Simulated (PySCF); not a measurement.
Structure from NMR data

The spectra below were simulated for a compound C6H4ClF.

¹H NMR (600 MHz, computed): δ 7.70 (m, 1H), 7.48 (m, 1H), 7.44 (m, 1H), 7.36 (m, 1H).

¹³C{¹H} NMR (computed): δ 168.8 (C), 137.5 (CH), 133.4 (CH), 133.2 (C), 129.6 (CH), 122.8 (CH).

Non-relativistic, in vacuum, single conformer. Geometry: GFN2-xTB; PBE0/pcSseg-1 with gauge-including orbitals; PySCF 2.14.0 with density-fitted response routines.

Referencing at the same level of theory: ¹H and ¹³C against TMS.

Q: Deduce the structure.

A: 
Rings plus π bonds: 4 (1 ring in the answer). 6 carbon signals for 6 carbons: no two carbons are equivalent. Carbon types of the structure: 2 × C, 4 × CH, which accounts for all hydrogens. δC 168.8: aromatic carbon bearing fluorine; σ withdrawal by the attached heteroatom moves it downfield of the ring CH carbons. δC 137.5, 133.4, 129.6, 122.8: aromatic CH. δC 133.2: aromatic carbon bearing chlorine. δH 7.70, 7.48, 7.44, 7.36: hydrogen on an aromatic CH; it sits in the deshielding region of the aromatic ring current.

The compound is 1-chloro-2-fluorobenzene.

The shifts were computed for this structure.

Carbons that carry Cl, above all several Cl atoms, come out too deshielded, partly because spin–orbit coupling is missing. Splittings by ¹⁹F in the carbon and heteronuclear signals aren't shown, as no couplings were computed. Shifts are as computed. Against solution values, carbons near 30 ppm lie about +3 ppm off and those near 130 ppm about +5 ppm; carbons on Cl a further +6 ppm. Of 1211 compounds with measured shifts, 218 miss one by over three times the rms of a fit or turn the order of signals round; such compounds aren't used in these exercises. No couplings were computed; multiplicities are counted from neighbouring protons, with m where these are inequivalent, close in shift, in a saturated or five-membered ring or joined by F or P, and br s for small geminal =CH2 splittings.

Cost: the PBE0/pcSseg-1 NMR shielding run behind this (12 atoms in its input) needed 21 s on one thread (processor not recorded).
